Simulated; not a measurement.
System: SiH$_{2}$BrCl, charge 0, singlet. SiH2BrCl (bromo(chloro)silane, SMILES Cl[SiH2]Br).
B3LYP-D3(BJ)/def2-TZVP minimum from the program:
```
Si
H 1 1.4703
H 1 1.4703 2 112.72
Cl 1 2.0526 2 108.52 3 -120.23
Br 1 2.2211 2 108.31 3 119.83
```

Total energies in def2-SVP, 20 correlated electrons, 24 frozen orbitals. Radicals and triplets start from unrestricted determinants; spin-orbit coupling is neglected. Correlated methods leave the cores frozen (noble-gas shells, and filled d and f shells in the p block). No relativity. Spin-orbit terms, left out, reach several kcal/mol for Br and I, and more for heavier atoms.

```
method    program  energy (Eh)  minus CCSDT(Q) (mEh)
--------  -------  -----------  --------------------
HF        unnamed  -3321.55649                396.09
MP2       unnamed  -3321.90481                 47.77
CCSD      unnamed  -3321.94247                 10.11
CCSD(T)   unnamed  -3321.95113                  1.45
CCSDT(Q)  unnamed  -3321.95258                  0.00
```

Rough core times of the program's runs on a shared machine: CCSD(T) under 20 s, CCSDT(Q) 2 min.
